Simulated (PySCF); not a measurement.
Run times: astatine in aug-cc-pV5Z-PP with ECP60MDF

Measured wall times of calculations with PySCF 2.14 in aug-cc-pV5Z-PP with ECP60MDF, with scalar relativity through the core potential, run from one Python driver. Hardware: 2 threads of Neoverse-V2 on a shared host, 2.6 GiB allowed. The two-electron integrals over 139 functions were computed once and kept in memory (7.9 CPU seconds with the set-up); the times below exclude them. Kohn-Sham runs start from converged Hartree-Fock orbitals.

Launch command (the driver calls PySCF for each step listed in the task file):

```bash
OMP_NUM_THREADS=2 python atomrun2.py TASK.json OUT
```

```csv
species,step,iterations,wall time (s)
At⁻ [Rn],UHF,1,1.8
At⁻ [Rn],LDA,6,1.6
At⁻ [Rn],PBE,5,1.8
At⁻ [Rn],PBE0,6,3.2
At⁻ [Rn],r2SCAN,6,5.5
At⁻ [Rn],MP2 (8 electrons),,1
```

Peak memory of the process: 0.78 GiB. Times on a shared host vary from run to run.
